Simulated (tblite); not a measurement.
Level: GFN2-xTB in tblite, geometry and Hessian alike; calculated harmonic values, unscaled, isolated species. Against measured fundamentals such values can be off by several per cent, at times by over 20. Modes of hydrogen on silicon can be 10 to 20 % off. One conformer each. Thermal functions are those of the rigid rotor and harmonic oscillator, without mixing of conformers.

Question: Order these by their ideal-gas entropy at 298.15 K and 1 bar, highest first (cal/(mol K)).
A. `C1[SiH2][SiH]([SiH2]1)c1occc1`
B. `CC[C@@H]1CCS(=O)(=O)[C@@H]1F`
C. `CC[C@@H](C)NN[SiH](C)C`
D. `C=N/C(=C/Cl)OC`
E. `C=C=CC(C)(C)C`

Answer: C (118.5), A (110.0), B (101.8), E (91.3), D (89.7).

```csv
SMILES,atoms,mass (u),symmetry number,modes under 300 cm⁻¹,ZPE (kcal/mol),S translation (cal/(mol K)),S rotation,S vibration,S,Cp
CC[C@@H](C)NN[SiH](C)C,27,146.12,1,13,147.7,40.9,30.2,47.4,118.5,52.0
c1coc([SiH]2[SiH2]C[SiH2]2)c1,19,170.00,1,7,78.9,41.3,30.6,38.1,110.0,46.7
CC[C@@H]1CCS(=O)(=O)[C@@H]1F,21,166.05,1,8,105.0,41.3,29.9,30.7,101.8,41.4
C=C=CC(C)(C)C,19,96.09,1,7,104.1,39.6,27.7,23.9,91.3,35.4
C=N/C(=C/Cl)OC,13,119.01,1,6,58.6,40.3,28.4,21.1,89.7,29.6
```

Entropies and Cp are for 298.15 K and 1 bar.

Timing: 4 of the runs behind this (GFN2-xTB harmonic vibrations; inputs of 13 to 21 atoms) took 0.86 to 1.9 s of wall time each, on one thread of various AMD EPYC, Arm Neoverse and Intel Xeon processors. The hosts were shared, so the times are rough.
